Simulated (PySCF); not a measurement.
Start geometry of `CC1=C[CH+]C[C@@H]1C(F)(F)F` from GFN2-xTB (Å):
```
atom  x, y, z in Å
C1     1.4169    1.4068    0.7945
C2     0.6029    0.6207   -0.1073
C3     0.1260    1.0229   -1.3584
C4    -0.6234    0.0242   -1.9245
C5    -0.6932   -1.1573   -1.0639
C6     0.1122   -0.7603    0.1823
C7    -0.7681   -0.7952    1.4576
F8    -1.8095    0.0290    1.3306
F9    -1.2342   -2.0172    1.6673
F10   -0.0809   -0.4136    2.5294
H11    2.1094    0.7993    1.3784
H12    1.9327    2.2153    0.2790
H13    0.7614    1.8802    1.5404
H14    0.3251    1.9832   -1.8016
H15   -1.1105    0.0778   -2.8853
H16   -1.7351   -1.4228   -0.8460
H17   -0.2845   -2.0407   -1.5681
H18    0.9442   -1.4459    0.3839
```

Problem. What comes out of this run: PBE0-D3(BJ)/def2-SVP geometry optimisation, gas phase (PySCF 2.14.0)?

Solution. 
```
atom  x, y, z in Å
C1     1.3143    1.4449    0.8712
C2     0.5629    0.6509   -0.0971
C3     0.1584    1.0795   -1.3692
C4    -0.5918    0.0846   -1.9598
C5    -0.7404   -1.0914   -1.0946
C6     0.0925   -0.7478    0.1391
C7    -0.6616   -0.9334    1.4618
F8    -1.6692   -0.0655    1.5349
F9    -1.1487   -2.1593    1.5273
F10    0.1430   -0.7298    2.4961
H11    2.0522    0.8396    1.4189
H12    1.7743    2.3348    0.4246
H13    0.5934    1.7819    1.6455
H14    0.3969    2.0497   -1.8072
H15   -1.0364    0.1538   -2.9585
H16   -1.8118   -1.2570   -0.8675
H17   -0.4271   -2.0175   -1.6102
H18    0.9864   -1.3964    0.2146
```

The energy falls by 0.056 eV over 10 energy and gradient evaluations, the largest force component goes from 0.0137 to 3.7e-04 Eh/bohr, and the atoms move by 0.139 Å rms after alignment. Among the bonds, C6–C7 and C4–H15 change most and about equally (-0.016 to +0.017 Å). Bonds longer at the end by more than 0.005 Å: 10 of 18; shorter: 2. Among the angles that change most is C2–C6–H18, from 111.4° to 107.8°. Among the dihedrals that turn most is H16–C5–C6–H18, from 117° to 129°. Rotational constants go from 2011, 1258, 936.5 to 2041, 1232, 917.2 MHz. The orientation of the end geometry is arbitrary; only internal coordinates are fixed.

The run used 180 basis functions and 65 SCF cycles in all. Cost: about 3 min of CPU time on one thread; the machine was shared, so the figure is rough.

Not checked by PBE0-D3(BJ)/def2-SVP frequencies.
